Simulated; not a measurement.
## Molecular dynamics of CH5ClZn

input.yaml

```yaml
crystal:
  periodic: [false, false, false]
  atoms:
    - { symbol: Zn, position_ang: [-0.186336, 0.43409, -0.283425] }
    - { symbol: H, position_ang: [-0.88635, 1.72438, -1.093943] }
    - { symbol: C, position_ang: [1.187602, -0.788691, 0.3313] }
    - { symbol: H, position_ang: [-1.820426, 1.315769, -0.586801] }
    - { symbol: Cl, position_ang: [-2.675781, 0.415434, 0.26984] }
    - { symbol: H, position_ang: [2.000406, -0.24426, 0.835867] }
    - { symbol: H, position_ang: [1.622538, -1.344758, -0.513383] }
    - { symbol: H, position_ang: [0.758349, -1.511965, 1.040446] }
basis:
  gaussian: { orbitals: def2-SVP }
hamiltonian:
  xc: pbe0
  dispersion: d4
md:
  timestep: 0.5
  n_steps: 200
  ensemble: nve
  temperature: 100.0
  initial_velocities: maxwell_boltzmann
  seed: 6631
```

Command:

```bash
$ dft run input.yaml --threads 2 --pin off --max-ram 3072MiB --backend cpu --events-out ev --progress --plain --runs-dir out
```

It starts at the highest image of a converged band. Of that band: A vibrational analysis at the climbing image gives 2 clearly imaginary modes (621i, 41i cm⁻¹): a point of higher order, so a lower path passes nearby.

Output, in part (step lines, the closing report, with atoms numbered from 0):

```
md step     0: t =     0.00 fs  T =   100.0 K  F+E_penalty+E_count = -62036.54431509 eV  E_kin = 0.077556 eV  conserved = -62036.46675909 eV  (27 SCF iters)
md step     1: t =     0.50 fs  T =    99.0 K  F+E_penalty+E_count = -62036.54356013 eV  E_kin = 0.076805 eV  conserved = -62036.46675470 eV  (25 SCF iters)
md step     2: t =     1.00 fs  T =    96.3 K  F+E_penalty+E_count = -62036.54142310 eV  E_kin = 0.074681 eV  conserved = -62036.46674251 eV  (25 SCF iters)
md step     3: t =     1.50 fs  T =    92.0 K  F+E_penalty+E_count = -62036.53809644 eV  E_kin = 0.071373 eV  conserved = -62036.46672380 eV  (24 SCF iters)
md step     4: t =     2.00 fs  T =    86.6 K  F+E_penalty+E_count = -62036.53387603 eV  E_kin = 0.067175 eV  conserved = -62036.46670106 eV  (23 SCF iters)
md step     5: t =     2.50 fs  T =    80.5 K  F+E_penalty+E_count = -62036.52912248 eV  E_kin = 0.062446 eV  conserved = -62036.46667692 eV  (24 SCF iters)
md step     6: t =     3.00 fs  T =    74.2 K  F+E_penalty+E_count = -62036.52421664 eV  E_kin = 0.057563 eV  conserved = -62036.46665410 eV  (23 SCF iters)
md step     7: t =     3.50 fs  T =    68.2 K  F+E_penalty+E_count = -62036.51951796 eV  E_kin = 0.052884 eV  conserved = -62036.46663442 eV  (24 SCF iters)
[... lines left out ...]
Total energy: -62037.21429457 eV, -2279.8255749915 hartree
Atom 0 at    -0.357467     0.141511    -0.009344 Å, force    -0.697249    -0.025030     0.218423 eV/Å
Atom 1 at     1.286884     4.489564    -3.644930 Å, force     0.119745    -0.037164    -0.032088 eV/Å
Atom 2 at     1.678639    -0.297469    -0.163712 Å, force    -1.005096     0.316312     0.140231 eV/Å
Atom 3 at     0.586694     4.704659    -3.452912 Å, force    -0.120324     0.034891     0.033872 eV/Å
Atom 4 at    -2.708199     0.557294     0.142929 Å, force     2.329876    -0.390056    -0.165991 eV/Å
Atom 5 at     2.232103     0.640506    -0.351710 Å, force    -0.172537    -0.134029    -0.240115 eV/Å
Atom 6 at     1.795222    -1.005869    -1.001431 Å, force     0.030427     0.225770    -0.046617 eV/Å
Atom 7 at     2.162420    -0.754971     0.717649 Å, force    -0.484841     0.009306     0.092285 eV/Å
Dipole moment:     0.738272    -0.111973    -0.064913 e Å
```

The steps, from the saved trajectory:

```tsv
time (fs)	T (K)	potential energy less start (eV)	conserved less start (meV/atom)
0.0	100	0.000	0.00
3.0	74	0.020	0.01
6.0	53	0.036	0.02
9.0	91	0.007	0.02
12.0	153	-0.041	0.00
15.0	198	-0.075	0.02
18.0	308	-0.161	0.00
21.0	452	-0.273	0.02
24.0	625	-0.407	0.00
27.0	793	-0.538	-0.06
30.0	895	-0.616	0.00
33.0	991	-0.691	0.05
36.0	1101	-0.777	0.00
39.0	1193	-0.848	-0.07
42.0	1237	-0.882	-0.05
45.0	1226	-0.873	0.02
48.0	1159	-0.821	0.01
51.0	1038	-0.728	-0.04
54.0	906	-0.625	-0.05
57.0	802	-0.545	0.00
60.0	771	-0.520	0.06
63.0	870	-0.597	0.01
66.0	1078	-0.759	-0.06
69.0	1287	-0.921	-0.06
72.0	1404	-1.011	0.00
75.0	1448	-1.045	0.04
78.0	1497	-1.084	-0.03
81.0	1513	-1.097	-0.08
84.0	1454	-1.050	-0.04
87.0	1349	-0.968	0.04
90.0	1268	-0.905	0.04
93.0	1212	-0.863	-0.05
96.0	1116	-0.788	-0.07
99.0	986	-0.687	-0.01
```

All steps were run. The conserved energy stayed within 0.093 meV per atom of its start (net change -0.07 meV per atom), so the integration is sound. The system heated up, since it started high on the potential surface and ran downhill. A run of 0.1 ps of so small a system gives no equilibrium averages. The orbitals stay closed-shell, which can raise the energy where a bond breaks towards radicals; this wasn't checked here.

The step under study would form Zn1–Cl5, H2–H4 and break Zn1–H2, H4–Cl5. These pairs go: Zn1–Cl5 2.55 → 2.39 Å, H2–H4 1.14 → 0.76 Å, Zn1–H2 1.68 → 5.90 Å, H4–Cl5 1.51 → 6.40 Å. In the last frame they stand as after the step (other bonds may differ from the relaxed reactants and products). Also parted: Zn1–H4 1.88 → 5.79 Å. It ends as CH3ClZn + H2. Pairs count as bonded within 1.25 times the sum of covalent radii (0.12 Å more for H–H).

Last frame:

```xyz
8
Properties=species:S:1:pos:R:3
Zn -0.357 0.141 -0.009
H 1.287 4.490 -3.645
C 1.679 -0.297 -0.164
H 0.587 4.705 -3.453
Cl -2.708 0.557 0.143
H 2.232 0.640 -0.352
H 1.795 -1.006 -1.001
H 2.162 -0.755 0.718
```

The run took 6.4 min on 2 threads of Arm Neoverse V1, on a shared host, peak memory 0.18 GiB.
